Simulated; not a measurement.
**Reading a saddle point**

A first-order saddle point of Si4H13ClO, singlet, PBE0-D4/def2-TZVP, with one imaginary mode of 1100i cm⁻¹:

```tsv
atom	x (Å)	y (Å)	z (Å)
Si1	-0.6757	-0.0384	-0.3644
Si2	1.3882	0.8397	-1.4058
Si3	-1.8758	0.7051	1.5012
Si4	-0.6984	-2.2291	-1.1574
H5	-1.2285	0.8738	-1.4452
H6	1.3419	0.2547	1.7858
Cl7	0.9437	-1.5292	1.4377
H8	0.7935	0.8882	0.2991
O9	1.3346	1.2519	1.5440
H10	1.0595	0.1214	-2.6592
H11	1.3180	2.3091	-1.5981
H12	2.7239	0.4308	-0.9117
H13	-3.2467	0.1548	1.3147
H14	-1.3147	0.2655	2.7948
H15	-1.9502	2.1885	1.4306
H16	-1.5537	-2.2608	-2.3821
H17	-1.2854	-3.1242	-0.1353
H18	0.6728	-2.6412	-1.5392
H19	2.2532	1.5395	1.4904
```

Basis: def2-TZVPP and def2-QZVPP; cores frozen in the correlated methods. Extrapolation: Hartree–Fock as exp(−7.88 √X), correlation as X^−2.97.

Question: Which contacts change along the imaginary mode, and what lies on either side? (Judge from chemistry; the calculation decides.)

Answer: The calculation gives: The step is Si₄H₁₀ ([SiH3][SiH]([SiH3])[SiH3]) + HCl + H₂O → Si₃H₇Cl ([SiH3][SiH]([SiH3])[Cl]) + SiH₄ + H₂O, with the molecules in contact on both sides. Shortening one way: Si1–Cl7, Si2–H8, H6–O9; lengthening the same way: Si1–Si2, H6–Cl7, H8–O9.
```json
{"pair": "Si1–Cl7", "one side (Å)": "3.92", "saddle (Å)": "2.84", "other side (Å)": "2.09"}
{"pair": "Si2–H8", "one side (Å)": "3.98", "saddle (Å)": "1.81", "other side (Å)": "1.49"}
{"pair": "H6–O9", "one side (Å)": "1.78", "saddle (Å)": "1.03", "other side (Å)": "0.96"}
{"pair": "Si1–Si2", "one side (Å)": "2.34", "saddle (Å)": "2.47", "other side (Å)": "4.33"}
{"pair": "H6–Cl7", "one side (Å)": "1.31", "saddle (Å)": "1.86", "other side (Å)": "2.65"}
{"pair": "H8–O9", "one side (Å)": "0.96", "saddle (Å)": "1.41", "other side (Å)": "3.07"}
```

Question: Which side is lower, and how far does the saddle lie above each? (To be estimated.)

Answer: The calculation gives: The side with Si1–Cl7, Si2–H8, H6–O9 short is lower by 15.17 kcal/mol; the saddle lies 59.63 kcal/mol above it and 44.45 kcal/mol above the other (CCSD(T) at an estimated basis limit (MP2 extrapolated from triple and quadruple zeta, plus CCSD(T) − MP2 in triple zeta); electronic energies).

T1 diagnostic: at most 0.014.

Labels in which every atom is bracketed show which atoms are joined, not bond orders.

For scale, one of the runs: CCSD(T)/def2-TZVPP, 423 basis functions, launched by `dft run in.yaml --threads 4 --pin off --events-out ev --progress --plain --max-ram 46080MiB --backend cuda --devices 0, --max-vram 37GiB`. Time: 33 s of wall clock on 4 CPU threads of an AMD EPYC 7R13 and a share of one NVIDIA H100; the host was shared. Peak host memory: 1.1 GiB.
